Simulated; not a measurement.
An input meant for C4H3CoGeO4⁻, that is Co(GeH3)(CO)4 with one electron more (charge -1, doublet).

```yaml
crystal:
  periodic: [true, true, true]
  atoms:
    - {symbol: Co, position_ang: [0.000446, 0.004916, -0.644311]}
    - {symbol: Ge, position_ang: [-0.000561, -0.013011, 1.769111]}
    - {symbol: H, position_ang: [0.740374, 1.224749, 2.301727]}
    - {symbol: H, position_ang: [0.703899, -1.279717, 2.282857]}
    - {symbol: H, position_ang: [-1.446766, 0.004224, 2.291547]}
    - {symbol: C, position_ang: [0.001228, 0.019219, -2.418161]}
    - {symbol: O, position_ang: [0.001560, 0.028643, -3.564310]}
    - {symbol: C, position_ang: [1.760291, -0.019749, -0.407941]}
    - {symbol: O, position_ang: [2.900772, -0.036101, -0.263154]}
    - {symbol: C, position_ang: [-0.861192, 1.537814, -0.396897]}
    - {symbol: O, position_ang: [-1.420116, 2.531000, -0.244887]}
    - {symbol: C, position_ang: [-0.898707, -1.510074, -0.420919]}
    - {symbol: O, position_ang: [-1.481227, -2.491914, -0.284651]}
basis:
  gaussian: {orbitals: def2-TZVP, fitting: {mean_field: def2-universal-jkfit}, nuclear_model: gaussian}
total_charge: -1
magnetization: {spin_polarized: true, initial_magnetization: 1}
hamiltonian: {xc: {name: wB97M-V}}
scf: {lower_state_search: off}
output: {forces: true}
```

```sh
$ dft run in.yaml --threads 4 --pin off --events-out ev --progress --plain --max-ram 4787MiB
```

(1) Predict how the program answers.

## Answers

(1) The program refused the input. The species is marked periodic without a cell.
```
Error: YAML parse error: error: line 2 column 3: crystal: missing field `lattice` (a structure is typed as `lattice` and `atoms`, a molecule's as `atoms` in Å alone, or read from a run's directory, `checkpoint`)
 --> <input>:2:3
1 | crystal:
2 |   periodic: [true, true, true]
3 |   atoms:
4 |     - {symbol: Co, position_ang: [0.000446, 0.004916, -0.644311]}
```

The run behind this (13 atoms in its input) lasted 0.05 s of wall time on 4 threads of AMD EPYC 7R43. The host was shared with other jobs. The program was a development build.
